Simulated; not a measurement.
Problem. The actinium ion Ac3+, [Rn]. All-electron calculation, non-relativistic Kohn-Sham, r2SCAN, spin-polarised, spherical densities, point nucleus; meta-GGA in the generalised Kohn-Sham scheme. Program: a radial shooting solver on a logarithmic mesh with Libxc functionals. Every spin shell is full or empty, so the densities are truly spherical. Functionals are evaluated on that one density, not self-consistently. Rank these orbital-free kinetic functionals by their error against the exact value of the orbitals, and give that value: Thomas-Fermi, von Weizsacker, TF + vW, TF + vW/5, APBEK, Perdew 92, Thakkar, Pearson, PG1.

Solution. Exact: 23720.6 hartree. From best to worst, with 100 (|E| - |E exact|)/|E exact| (equal figures are ties): APBEK +0.07, Perdew 92 -0.64, Pearson -0.78, Thakkar -0.79, TF + vW/5 +2.39, Thomas-Fermi -4.44, PG1 +11.93, TF + vW +29.73, von Weizsacker -65.83.

The calculation behind this took 0.62 s (wall time) on one thread (processor not recorded).
